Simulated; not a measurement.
Results of a calculation; reference values are marked as such.
Species: Zn15+. Configuration: [Ne] 3s2 3p3.

Code: a radial shooting solver on a logarithmic mesh with Libxc functionals. Model: Dirac Kohn-Sham, LDA (Slater exchange, Perdew-Wang correlation), spin-unpolarised, spherical densities, finite nucleus; open shells fill j = l - 1/2 first; Fermi nuclear charge, rms radius 3.9283 fm.

Energy parts (eV):
| part | energy |
|---|---|
| total | -45771.273 |
| kinetic | 46689.631 |
| electron-nucleus | -102027.663 |
| Hartree | 10988.550 |
| exchange-correlation | -1421.792 |

Orbitals (lengths in bohr, moments of r in powers of bohr):
orbital  occ.  eigenvalue (eV)     <r^2>  <1/r>
1s1/2       2        -10034.22  0.003415  30.18
2s1/2       2        -1675.790   0.05938  6.662
2p1/2       2        -1542.184   0.04622  6.617
2p3/2       4        -1518.019   0.04767  6.461
3s1/2       2        -561.0133    0.3882  2.490
3p1/2       2        -517.5906    0.3787  2.425
3p3/2       1        -512.7016    0.3858  2.390

The highest occupied level is 3p3/2 at -512.70 eV. The electron density at the nucleus is 2.511e+04 e/bohr^3.

Run time: the calculation behind this took 0.03 s on one thread (processor not recorded).
